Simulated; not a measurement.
## One elementary step

Start structure (SiN₂H₉F, closed shell), relaxed at PBE0-D4/def2-TZVP:

```
13
angstrom
Si -0.9087 -1.2729 0.1629
F 0.7617 -1.4380 -0.1681
H -1.2231 -1.0789 -1.2873
H -0.9711 -2.6244 0.7942
H -2.2830 -0.8069 0.6650
H 0.2254 0.8992 0.4753
N -0.2262 0.2717 1.1775
H 1.3818 0.3880 -1.2393
N 1.1350 1.3638 -1.0925
H -0.9512 0.7594 1.6885
H 0.5049 -0.0260 1.8154
H 1.9858 1.9116 -1.1110
H 0.5687 1.6536 -1.8805
```

The step: SiH₃F ([F][SiH3]) + NH₃ + NH₃ → SiNH₅ ([NH2][SiH3]) + NH₃ + HF; bonds formed: F2–H8, H6–N9; dative contacts that become bonds: Si1–N7; bonds broken: Si1–F2, H6–N7, H8–N9. Computed with an electronic-structure code (basis: def2-TZVPP and def2-QZVPP); correlated methods freeze the cores. Extrapolation: Hartree–Fock as exp(−7.88 √X), correlation as X^−2.97. Energies below are by CCSD(T) at an estimated basis limit (MP2 extrapolated from triple and quadruple zeta, plus CCSD(T) − MP2 in triple zeta).

(1) What are the electronic barrier and the energy of the step, from the start structure to the end structure? (To be estimated.)

No T1 diagnostic of these runs exceeds 0.011.

## Answers

(1) By the calculation: Barrier 14.47 kcal/mol; step energy 1.27 kcal/mol (uphill); reverse barrier, their difference, 13.20 kcal/mol. Barrier and step energy count from the start structure, the reverse barrier from the end structure.

The saddle point: One imaginary mode of 240i cm⁻¹.
```
  pair  start (Å)  saddle (Å)  end (Å)
Si1–N7       1.97        1.82     1.73
 F2–H8       2.21        1.48     0.98
 H6–N9       1.87        1.11     1.02
Si1–F2       1.71        1.90     3.97
 H6–N7       1.04        1.62     2.29
 H8–N9       1.02        1.08     1.57
```

Zero-point energy (harmonic, PBE0-D4): ZPE is 65.46 kcal/mol at the start and 64.63 kcal/mol at the saddle, so the barrier goes from 14.47 to 13.63 kcal/mol.

The step is the kind of exchange with an N–H group that builds nitride films in atomic layer and chemical vapour deposition.

Labels in which every atom is bracketed show which atoms are joined, not bond orders.

For scale, one of the runs: CCSD(T)/def2-TZVPP, 261 basis functions, launched by `dft run in.yaml --threads 8 --pin off --events-out ev --progress --plain --max-ram 19148MiB`. The run took 45 s on 8 CPU threads of an Intel Xeon Platinum 8488C (shared host), with 6.4 GiB of host memory at its peak.
